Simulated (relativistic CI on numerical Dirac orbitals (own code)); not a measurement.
# Energy levels of Es70+

Computed by Dirac-Coulomb-Breit CI, KLI orbitals optimised for each configuration, a model potential for QED, unscaled Slater integrals (own radial code, finite nucleus).

Configuration list (outside the closed core [Ar]): 3d10 4s, 3d10 4p, 3d10 4d, 3d10 4f, 3d10 5s, 3d10 5p, 3d10 5d, 3d10 5f, 3d10 5g, 3d9 4p2, 3d9 4s2, 3d8 4s 4p2, 3d10 6s, 3d9 4p 4d, 3d10 6p, 3d10 6d. Levels of other configurations are missing.

The lowest level is 3d10 4s 2S_1/2, with 100 % of that term; Hund's rules for 3d10 4s give 2S with J = 1/2, in agreement.

```
No.  Configuration  Term    J  E (10³ cm⁻¹)    %  Next component (%)  Lifetime (s)
  1        3d10 4s    2S  1/2           0.0  100                                  
  2        3d10 4p   2P°  1/2        1355.0  100                          9.46e-12
  3        3d10 4p   2P°  3/2        5248.9  100                          1.52e-13
  4        3d10 4d    2D  3/2        7161.8  100                          1.19e-13
  5        3d10 4d    2D  5/2        7933.4  100                          9.06e-13
  6        3d10 4f   2F°  5/2        9914.2  100                          1.19e-12
  7        3d10 4f   2F°  7/2       10152.4  100                          2.17e-12
  8        3d10 5s    2S  1/2       18243.8  100                          1.77e-14
  9        3d10 5p   2P°  1/2       18908.0  100                          1.95e-14
 10        3d10 5p   2P°  3/2       20766.6  100                          4.84e-14
 11        3d10 5d    2D  3/2       21693.2  100                          3.71e-14
 12        3d10 5d    2D  5/2       22073.5  100                          2.69e-14
 13        3d10 5f   2F°  5/2       22963.4  100                          1.48e-14
 14        3d10 5f   2F°  7/2       23095.6  100                          1.47e-14
 15        3d10 5g    2G  7/2       23587.4  100                          8.29e-15
 16        3d10 5g    2G  9/2       23647.2  100                          8.42e-15
 17        3d9 4s2    2D  5/2       25250.7  100                          2.28e-11
 18        3d9 4s2    2D  3/2       27395.9  100                          7.64e-12
 19        3d10 6s    2S  1/2       27420.0  100                          2.03e-14
 20        3d10 6p   2P°  1/2       27790.3  100                          2.13e-14
 21        3d9 4p2    2D  5/2       27961.7   37               18 4D              
 22        3d10 6p   2P°  3/2       28821.3  100                          4.91e-14
 23        3d10 6d    2D  3/2       29338.9  100                          3.74e-14
 24        3d10 6d    2D  5/2       29554.5  100                          2.78e-14
 25        3d9 4p2    2D  3/2       30122.5   42               32 4F              
 26        3d9 4p2    4D  7/2       31778.8   46               41 4F              
 27        3d9 4p2    2D  3/2       31813.8   32               26 4D              
 28        3d9 4p2    2F  5/2       31823.9   45               28 4P              
 29        3d9 4p2    2G  9/2       31836.0   66               34 4F              
 30        3d9 4p2    2P  3/2       31866.3   51               41 2D
```

Energies count from the lowest computed level; ° marks odd parity; lifetimes are radiative, by E1, M1, E2, M2 decay to levels of this space only; some are left blank where a channel outside the calculation adds to the decay or the decay crosses a small, uncertain gap.

The mean weight of the leading LS term, summed over parents, in these 30 levels is 87 %, and that of the leading jj configuration (from the same eigenvectors) 100 %, so jj coupling describes them better and the LS labels are nominal.

At this charge energies of transitions that change n are usually good to better than 1 %, and those within a shell (Δn = 0) to a few per cent.

LS names give the leading component of a level, which can be under half, so a name can repeat, a term be missing and a line seem to break the LS rules.

Time and hardware: the run behind this took 0.55 s of wall time on one thread (processor not recorded).
